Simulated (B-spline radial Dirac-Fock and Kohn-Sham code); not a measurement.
**Ionisation of each subshell: No⁹³⁺**

System: nobelium as No⁹³⁺, configuration [He] 2s2 2p5; nuclear rms radius 5.8989 fm (A = 259).

Input of the calculation (task.json; shells as n, l, electrons):

```json
{"items": [{
  "Z": 102,
  "q": 93,
  "cfg": [[1, 0, 2], [2, 0, 2], [2, 1, 5]],
  "A": 259,
  "rrms": 5.8989,
  "do": ["binding"]
}]}
```

Launch: `python xray_run.py task.json out`

The computed values come from a radial B-spline solver: Dirac-Fock energy differences between relaxed states, corrected for Breit and QED terms. The model has no electron correlation. Energies are counted from the vacuum level.

All terms are in eV, carry their sign (relaxation lowers the binding energy) and add up to the binding energy; ⟨r⟩ is the mean radius of the orbital in the initial state.

```
subshell  −ε (Koopmans)  relaxation    Breit      QED  binding energy  ⟨r⟩ (bohr)
      1s       161614.8      -28.10  -634.52  -375.37        160576.8       0.012
      2s        39752.2       -3.14   -79.70   -69.80         39599.6       0.047
      2p        34528.4       -3.50   -83.52   -11.39         34430.0       0.049
```

For the deepest level, K (1s), the Breit terms make up -0.395 % of the binding energy, QED -0.234 % and orbital relaxation -0.017 %.

Going to the tabulated ground configuration of the next ion removes an electron from L2,3 (2p), computed at 34430.0 eV. NIST lists 32200 ± 400 eV as the ionisation energy of this species (theoretical), -2230.01 eV from the computed value. Where a p, d or f shell is open in either ion the computed value averages over both j values and all terms, while the table refers to the lowest levels; that difference holds spin-orbit splitting (largest in heavy or highly charged ions), term energies where several electrons share open shells, and correlation, and it can reach 10 % or more.
